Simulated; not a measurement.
Harmonic frequencies (cm⁻¹) at PBE0-D4/def2-TZVP from the program: 32, 59, 122, 296, 360, 552, 557, 583, 686, 694, 773, 1173, 1195, 1212, 1402, 1435, 1444, 1642, 1898, 2946, 3037, 3108, 3141, 3381.

Each molecule was computed in one conformer, which needn't be the lowest.

Question: Which molecule is it?
A. `B[S][GaH][SiH3]`
B. `C[N]1[CH2][AlH]1`
C. `C[CH]1[NH][AlH]1`
D. `[CH3][AlH][CH]=N`

Answer: D.

Wall times of runs on species here: PBE0-D4/def2-TZVP vibrational analysis (4 runs), 69 s to 2.3 min each. They ran on 2 threads of various AMD EPYC, Arm Neoverse and Intel Xeon processors, plus one NVIDIA H100 GPU for one of the runs. Shared hosts and GPUs; development build.
